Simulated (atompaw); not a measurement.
**Logarithmic derivatives: platinum, PAW (atompaw)**

atompaw 4.2.0.5 input, output lines left out:

```
Pt 78
GGA-PBE scalarrelativistic loggrid 2001 logderivrange -6 5 276
6 6 5 4 0 0
6 0 1
6 1 0
5 2 9
0 0 0
c
c
c
c
c
v
c
c
c
v
v
c
c
v
c
2
2.60 2.05 2.60 1.90
y
3.25
n
n
y
4.7
n
bloechl besselshape
3 0 troulliermartins
```

The phase is arctan(r·u′/u) with u = r·R(r), unwrapped; energies in Ry, scanned from -6 to 5 Ry. A pole is an energy at which the radial function vanishes at the test radius. The pseudo phase is shifted by a multiple of π to meet the all-electron one at the reference energy, and phase errors are pseudo minus all-electron; the curves can meet again beyond the range given. Levels narrower than the energy grid can be missing from the lists of poles.

Task: For each channel, where are the poles, and over which energies does the pseudopotential scatter like the atom?

Result:

| channel | radius (bohr) | reference energy (Ry) | poles, all-electron | poles, pseudo | unbroken range about the reference energy with phases within 0.05 rad | phase error 1 Ry above the reference energy (rad) |
| --- | --- | --- | --- | --- | --- | --- |
| s | 2.61 | -0.42 | 1.65 | 1.64, 2.74 | below 2.7 | -0.001 |
| p | 2.61 | -0.06 | -4.08, 3.35 | -4.08, 3.37 | the whole range | +0.001 |
| d | 2.61 | -0.45 | -0.07 | -0.07 | the whole range | +0.001 |

Phases in the d channel:

```csv
E (Ry),all-electron,pseudo
-6.00,1.414,1.414
-5.76,1.411,1.411
-5.52,1.407,1.408
-5.28,1.404,1.404
-5.04,1.400,1.400
-4.80,1.395,1.395
-4.56,1.391,1.391
-4.32,1.385,1.386
-4.08,1.380,1.380
-3.84,1.373,1.374
-3.60,1.367,1.367
-3.36,1.359,1.359
-3.12,1.350,1.350
-2.88,1.340,1.340
-2.64,1.328,1.328
-2.40,1.313,1.314
-2.16,1.296,1.296
-1.92,1.273,1.274
-1.68,1.242,1.243
-1.44,1.197,1.198
-1.20,1.122,1.123
-0.96,0.962,0.963
-0.72,0.425,0.427
-0.48,-0.970,-0.970
-0.24,-1.450,-1.449
0.00,-1.605,-1.604
0.24,-1.687,-1.686
0.48,-1.745,-1.744
0.72,-1.794,-1.793
0.96,-1.844,-1.842
1.20,-1.898,-1.896
1.44,-1.964,-1.961
1.68,-2.051,-2.047
1.92,-2.175,-2.169
2.16,-2.368,-2.360
2.40,-2.684,-2.671
2.64,-3.155,-3.140
2.88,-3.648,-3.638
3.12,-3.994,-3.988
3.36,-4.204,-4.201
3.60,-4.335,-4.334
3.84,-4.423,-4.423
4.08,-4.487,-4.486
4.32,-4.534,-4.534
4.56,-4.571,-4.571
4.80,-4.601,-4.601
```

Timing: the atompaw run behind this took 16 s on one thread (processor not recorded).
